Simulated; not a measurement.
The numbers below are computed, except where a source is named.
Exchange energies: the exact (Fock) value of the Kohn-Sham orbitals and density-functional approximations, in hartree. Species: Mn+ [Ar] 3d5 4s1; Cu [Ar] 3d10 4s1; V5+ [Ar]; Mc [Rn] 5f14 6d10 7s2 7p3. Code: a radial shooting solver on a logarithmic mesh with Libxc functionals. Model: non-relativistic Kohn-Sham, exchange-only LDA, spin-polarised, spherical densities, point nucleus. Every spin shell is full or empty, so the densities are truly spherical. Functionals are evaluated on that one density, not self-consistently.

| functional | Mn+ | Cu | V5+ | Mc |
|---|---|---|---|---|
| exact | -50.6717 | -65.4144 | -41.9537 | -620.246 |
| LDA | -47.424 | -61.758 | -38.932 | -600.08 |
| B88 | -50.796 | -65.795 | -41.956 | -620.33 |
| revPBE | -50.677 | -65.620 | -41.872 | -618.41 |
| PW91 | -50.758 | -65.762 | -41.909 | -620.24 |
| PW86 | -50.913 | -65.875 | -42.090 | -616.93 |
| OPTX | -50.996 | -66.158 | -42.061 | -634.32 |
| AM05 | -47.762 | -62.113 | -39.276 | -600.93 |
| SOGGA | -49.261 | -63.938 | -40.592 | -610.41 |
| G96 | -50.890 | -65.935 | -42.026 | -623.02 |
| EV93 | -51.008 | -65.893 | -42.259 | -616.36 |
| TPSS | -50.804 | -65.736 | -42.008 | -616.94 |
| SCAN | -50.885 | -65.814 | -42.080 | -619.78 |
| Tao-Mo | -50.546 | -65.356 | -41.825 | -615.00 |
| TASK | -49.336 | -63.857 | -40.760 | -610.28 |
| MVS | -50.693 | -65.631 | -41.880 | -620.17 |

Cost: 4 timed runs behind this needed 0.17 to 0.53 s of wall time each, on one thread (processor not recorded).
